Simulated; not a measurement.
Reactions of `O[SiH2][SiH]1CO1`.

Gas-phase electronic energies from the program, PBE0-D4/def2-TZVP geometries. CCSD(T)/CBS is the MP2 limit (def2-TZVPP, def2-QZVPP) plus CCSD(T) − MP2 in def2-TZVPP, frozen cores. This one scheme is used for every species. Double bonds are as drawn, so ΔE can hold a change between cis and trans. DFT in def2-TZVPP. def2 core potentials past Kr. For Ge, Sn outer-core shells are correlated without core-valence functions, which leaves a few kJ/mol of doubt a bond. Scalar relativity is left out up to krypton. One conformer a species, not always the lowest.

```json
{"reaction": "`O[SiH2][SiH]1CO1` + `[SiH3]C[O][SnH3]` → `[SnH3][SiH]1CO1` + `O[SiH2]OC[SiH3]`", "PBE0-D4 (kJ/mol)": "-117", "B2PLYP (kJ/mol)": "-121", "ωB97M-V (kJ/mol)": "-123", "ωB97X-V (kJ/mol)": "-115"}
{"reaction": "`O[SiH2][SiH]1CO1` + `O[SiH](S)[GeH3]` → `O[SiH2][SiH](O)S` + `[GeH3][SiH]1CO1`", "PBE0-D4 (kJ/mol)": "-4", "B2PLYP (kJ/mol)": "-6", "ωB97M-V (kJ/mol)": "-4", "ωB97X-V (kJ/mol)": "-5"}
{"reaction": "`O[SiH2][SiH]1CO1` + H–F → `F[SiH]1CO1` + `O[SiH3]`", "PBE0-D4 (kJ/mol)": "-125", "B2PLYP (kJ/mol)": "-154", "ωB97M-V (kJ/mol)": "-149", "ωB97X-V (kJ/mol)": "-146"}
{"reaction": "`O[SiH2][SiH]1CO1` → `O=CO[SiH2][SiH3]`", "PBE0-D4 (kJ/mol)": "-24", "B2PLYP (kJ/mol)": "-32", "ωB97M-V (kJ/mol)": "-26", "ωB97X-V (kJ/mol)": "-32"}
{"reaction": "`O[SiH2][SiH]1CO1` → `C1O[SiH2]O[SiH2]1`", "PBE0-D4 (kJ/mol)": "-237", "B2PLYP (kJ/mol)": "-254", "ωB97M-V (kJ/mol)": "-257", "ωB97X-V (kJ/mol)": "-254"}
{"reaction": "`O[SiH2][SiH]1CO1` + H₂ → `[SiH3][SiH]1CO1` + H₂O", "PBE0-D4 (kJ/mol)": "54", "B2PLYP (kJ/mol)": "60", "ωB97M-V (kJ/mol)": "63", "ωB97X-V (kJ/mol)": "60"}
{"reaction": "`O[SiH2][SiH]1CO1` + `CO/C=C/Cl` → `[SiH3][SiH]1CO1` + `CO/C=C(\\O)Cl`", "PBE0-D4 (kJ/mol)": "144", "B2PLYP (kJ/mol)": "157", "ωB97M-V (kJ/mol)": "154", "ωB97X-V (kJ/mol)": "149"}
{"reaction": "`O[SiH2][SiH]1CO1` + `[NH2][AlH][CH2][SiH3]` → `[SiH3]C[SiH]1CO1` + `[NH2][AlH][SiH2]O`", "PBE0-D4 (kJ/mol)": "8", "B2PLYP (kJ/mol)": "7", "ωB97M-V (kJ/mol)": "10", "ωB97X-V (kJ/mol)": "7"}
{"reaction": "`O[SiH2][SiH]1CO1` + `CSSS` → `SS[SiH]1CO1` + `CS[SiH2]O`", "PBE0-D4 (kJ/mol)": "-132", "B2PLYP (kJ/mol)": "-141", "ωB97M-V (kJ/mol)": "-147", "ωB97X-V (kJ/mol)": "-143"}
{"reaction": "`O[SiH2][SiH]1CO1` → `[SiH3]C1O[SiH2]O1`", "PBE0-D4 (kJ/mol)": "-2", "B2PLYP (kJ/mol)": "-12", "ωB97M-V (kJ/mol)": "-17", "ωB97X-V (kJ/mol)": "-19"}
```

Task: Give the CCSD(T)/CBS values in the same order. (Best estimate.)

Result: Computed: -119, -5, -142, -20, -256, 58, 157, 7, -146, -12 kJ/mol.

Largest T1 diagnostic: 0.016, for `O=CO[SiH2][SiH3]`.

Wall-clock times of runs on species here (2 to 13 atoms): CCSD(T)/def2-QZVPP single point (3 runs), 0.15 to 1.4 s each on 2 threads; wB97X-V/def2-TZVPP single point (24 runs), 0.15 to 12 s each on 2 to 4 threads; B97M-V/def2-TZVPP single point (14 runs), 0.15 to 14 s each on 2 to 4 threads; MP2/def2-QZVPP single point (21 runs), 4.3 to 32 s each on 2 to 4 threads; PBE0-D4/def2-TZVP relaxation (24 runs), 0.15 s to 1.9 min each on 2 to 4 threads; PBE0-D4/def2-TZVP vibrational analysis (14 runs), 0.15 s to 3 min each on 2 to 4 threads. They ran on various AMD EPYC, Arm Neoverse and Intel Xeon processors (where recorded). Some hosts were shared, so the times are rough. The program was a development build.
